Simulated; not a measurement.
Kinetic energies: the exact non-interacting value of the Kohn-Sham orbitals and orbital-free approximations, as 100 (|E| - |E exact|)/|E exact|, negative where the magnitude is too small. Species: Cr [Ar] 3d5 4s1; No+ [Rn] 5f14 7s1; Tl+ [Hg]. Method: non-relativistic Kohn-Sham, exchange-only PBE, spin-polarised, spherical densities, point nucleus; computed with a radial shooting solver on a logarithmic mesh with Libxc functionals. Every spin shell is full or empty, so the densities are truly spherical. Functionals are evaluated on that one density, not self-consistently.

| functional | Cr | No+ | Tl+ |
|---|---|---|---|
| exact (hartree) | 1043.25 | 32787.8 | 18960.4 |
| Thomas-Fermi | -6.71 | -4.26 | -4.60 |
| von Weizsacker | -46.58 | -67.39 | -64.75 |
| TF + vW | +46.71 | +28.35 | +30.66 |
| TF + vW/9 | -0.78 | -0.63 | -0.68 |
| TF + vW/5 | +3.97 | +2.27 | +2.45 |
| LC94 | -0.03 | +0.04 | +0.02 |
| APBEK | +0.08 | +0.06 | +0.05 |
| revAPBEK | +0.36 | +0.18 | +0.18 |
| Perdew 92 | -0.76 | -0.63 | -0.67 |
| Thakkar | -0.38 | -0.84 | -0.78 |
| Pearson | -1.37 | -0.76 | -0.83 |
| LKT | +25.84 | +14.53 | +15.84 |
| PG1 | +20.63 | +11.30 | +12.34 |
| DePristo-Kress | -0.09 | -0.19 | -0.20 |
| Ernzerhof | -0.31 | -0.45 | -0.47 |

Timing: 3 timed runs behind this took 0.12 to 0.26 s of wall time each, on one thread (processor not recorded).
